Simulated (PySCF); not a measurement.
# CH5AsOSe2

The system: CH5AsOSe2, a small molecule; neutral, singlet. The structure, one conformer, was relaxed in the gas phase by PBE0-D3(BJ)/def2-SVP. No frequency run checks that it is a minimum.

SMILES: CO[As]([SeH])[SeH]

| atom | x (Å) | y (Å) | z (Å) |
| --- | --- | --- | --- |
| Se1 | 0.946 | 1.850 | 0.855 |
| As2 | 1.027 | -0.136 | -0.490 |
| Se3 | 2.298 | -1.478 | 0.999 |
| O4 | -0.469 | -0.983 | 0.037 |
| C5 | -1.700 | -0.374 | -0.256 |
| H6 | 0.598 | 2.699 | -0.300 |
| H7 | 3.560 | -1.065 | 0.361 |
| H8 | -1.810 | 0.597 | 0.261 |
| H9 | -1.846 | -0.212 | -1.341 |
| H10 | -2.492 | -1.048 | 0.100 |

Shieldings: GIAO PBE0/pcSseg-1. Shifts are against computed references at the same level: C TMS (σ 184.4 ppm), H TMS (σ 31.27 ppm). Core levels by delta-SCF with SCAN, pcX-2 on the ionised atom and pcseg-1 elsewhere, spin-free X2C; from the vacuum level, for chosen atoms.

Give the shieldings and core levels atom by atom.


```csv
atoms,bonded to,σ (ppm),δ (ppm),core level (eV)
Se1,1 As + 1 H,1706.8,-,-
As2,1 O + 2 Se,692.8,-,-
Se3,1 As + 1 H,1798.0,-,-
O4,1 As + 1 C,275.1,-,1s 537.74
C5,1 O + 3 H,131.3,53.1,1s 292.20
H6,1 Se,28.67,2.59,-
H7,1 Se,29.62,1.65,-
H8 H9 H10,1 C,27.77,3.50,-
```

Values are those of this one static structure, with the three H of a rotating XH3 group averaged; atoms that internal rotation interchanges would show their mean in an NMR spectrum.

By CAM-B3LYP/def2-SVPD (TDDFT singlets, Tamm-Dancoff triplets, ionisation by delta-SCF), where does absorption start, and what does vertical ionisation take?

The lowest singlet lies at 4.10 eV (f 0.011), the strongest of the first 6 at 5.53 eV (f 0.077), the lowest triplet at 3.56 eV; vertical ionisation takes 8.72 eV.

Shieldings and excitations lack spin-orbit coupling, which matters at and next to atoms heavier than Zn.

Cost: 3 timed runs behind this (inputs of 10 atoms) needed 10 s to 2.9 min of wall time each, on one thread of Intel Xeon 6975P-C. Of these: PBE0/pcSseg-1 NMR shielding, 27 s; TDDFT CAM-B3LYP/def2-SVPD, 2.9 min. The times give a sense of scale, and aren't a controlled comparison. The hosts were shared, so the times are rough.
